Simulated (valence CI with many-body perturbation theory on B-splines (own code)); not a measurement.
## Sensitivity of CI+MBPT for Cm XCI

Calculated by valence CI with perturbative core correlation (CI+MBPT): four valence electrons over a frozen Dirac-Fock core [He], a basis of 6 s, 6 p, 5 d, 3 f, 1 g functions for each j, with the one-electron correlation potential Σ1, the two-electron term Σ2, the three-electron term Σ3, Breit, model QED; selected CI, second order for the rest, scaled by the run's own slope (own B-spline code, finite nucleus).

No measured spectrum was set against this ion. As an estimate, large intervals hold to a few tenths of a per cent, small ones and those within an open d or f shell to about a per cent.

The reference run has the lowest level (2s^2 2p1/2^2) J=0 and an ionisation energy of 34587.4 eV. Its largest variational space holds 7269 state functions.

Levels are named by their leading jj configuration (3d3/2^4 stands for four electrons in 3d with j = 3/2), which in mixed levels can hold well under half, so a name can repeat and another be missing. Letters in brackets count levels of one name in rising energy.

Changed runs:
A. Breit term on → off; QED terms on → off
B. correlating orbitals by l 3 3 3 2 1 → 4 4 3 0 0
C. shift of the energy in Σ1 (hartree) 0 → -147.267
D. correlating orbitals by l 3 3 3 2 1 → 2 2 1 1 0; natural orbitals for correlation on → off (bad on purpose)

Excitation energies of the reference run in × 10³ cm⁻¹, and shifts in cm⁻¹:

| Level | Reference | A | B | C | D |
| --- | --- | --- | --- | --- | --- |
| (2s^2 2p1/2 2p3/2) J=1 | 39798 | +523236 | -588 | -77 | -11176 |
| (2s^2 2p1/2 2p3/2) J=2 | 39924 | +672826 | +309 | -77 | -10228 |
| (2s 2p1/2^2 2p3/2) J=2 | 43635 | +602803 | -432 | -15 | -8541 |
| (2s 2p1/2^2 2p3/2) J=1 | 44666 | +531381 | +819 | -15 | -3481 |
| (2s^2 2p3/2^2) J=2 | 80198 | +1065397 | -222 | -154 | -17148 |
| (2s^2 2p3/2^2) J=0 | 80952 | +898431 | +375 | -155 | -15070 |
| (2s 2p1/2 2p3/2^2) J=2 [a] | 83168 | +1067033 | -1084 | -92 | -19483 |
| (2s 2p1/2 2p3/2^2) J=3 | 83535 | +1314312 | +26 | -92 | -17180 |
| (2s 2p1/2 2p3/2^2) J=0 | 84407 | +927130 | +452 | -93 | -12914 |
| (2s 2p1/2 2p3/2^2) J=1 [a] | 84663 | +1040410 | +481 | -93 | -13228 |
| (2s 2p1/2 2p3/2^2) J=2 [b] | 84690 | +1177684 | +1380 | -93 | -11616 |
| (2s 2p1/2 2p3/2^2) J=1 [b] | 84750 | +1037186 | +687 | -93 | -12245 |
| Ionisation energy (eV) | 34587.4 | +113.0 | -0.26 | -0.017 | -3.0 |

Time and hardware: 5 timed runs behind this took 3.1 to 4.9 s of wall time each (median 4.4 s), on one thread of Intel Xeon 6975P-C (Granite Rapids). The hosts were shared, so the times are rough.
